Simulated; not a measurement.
Species: Fm93+. Configuration: [He] 2s2 2p3. All-electron calculation, scalar-relativistic Kohn-Sham, LB94 model potential, spin-polarised, spherical densities, finite nucleus; open shells are filled with parallel spins first (spin-orbit coupling, left out, can overturn this in heavy ions); Fermi nuclear charge, rms radius 5.89 fm (estimated from 0.836 A^(1/3) + 0.57 fm). Program: a radial shooting solver on a logarithmic mesh with Libxc functionals.

Radial electron density D(r) = 4 pi r^2 rho(r):

r (bohr)   D(r) (e/bohr)  spin D(r)
0.0007237          22.70    0.00296
0.0007966          25.55    0.00410
0.0008699          28.44    0.00552
0.0009576          31.90    0.00760
0.001054           35.72     0.0104
0.001151           39.54     0.0139
0.001267           44.08     0.0189
0.001384           48.58     0.0251
0.001523           53.88     0.0342
0.001663           59.09     0.0452
0.001831           65.14     0.0612
0.002015           71.56     0.0828
0.0022             77.73      0.109
0.002422           84.71      0.147
0.002645           91.29      0.193
0.002911           98.57      0.259
0.003179           105.2      0.339
0.0035             112.3      0.453
0.003852           119.1      0.605
0.004207           124.9      0.786
0.00463            130.5       1.04
0.005056           134.9       1.35
0.005566           138.5       1.78
0.006078           140.7       2.28
0.00669            141.6       2.98
0.007364           140.9       3.88
0.008042           138.7       4.92
0.008852           134.7       6.32
0.009666           129.7       7.91
0.01064            123.0       10.0
0.01162            116.1       12.4
0.01279            108.1       15.4
0.01408            100.4       18.9
0.01537            94.04       22.7
0.01692            88.51       27.2
0.01848            85.19       31.8
0.02034            83.80       37.2
0.02221            84.64       42.1
0.02445            87.62       47.5
0.02691            92.15       52.3
0.02939            96.88       56.0
0.03235            101.6       58.9
0.03533            104.4       60.1
0.03889            104.8       59.7
0.04246            102.1       57.5
0.04674            95.55       53.3
0.05145            85.46       47.3
0.05618            73.83       40.8
0.06185            59.73       33.0
0.06753            46.67       26.0
0.07434            33.50       18.8
0.08118            23.24       13.2
0.08936            14.49       8.41
0.09836            8.306       4.93
0.1074             4.604       2.80
0.1182             2.199       1.37
0.1291             1.016      0.652
0.1421            0.3905      0.259
0.1552            0.1452     0.0994
0.1708           0.04312     0.0306

D(r) has 2 maxima, at r = 0.00674, 0.0377 bohr, and minima at 0.0205 bohr, inside which lie 2.12 electrons.

The run behind this took 0.08 s on one thread (processor not recorded).
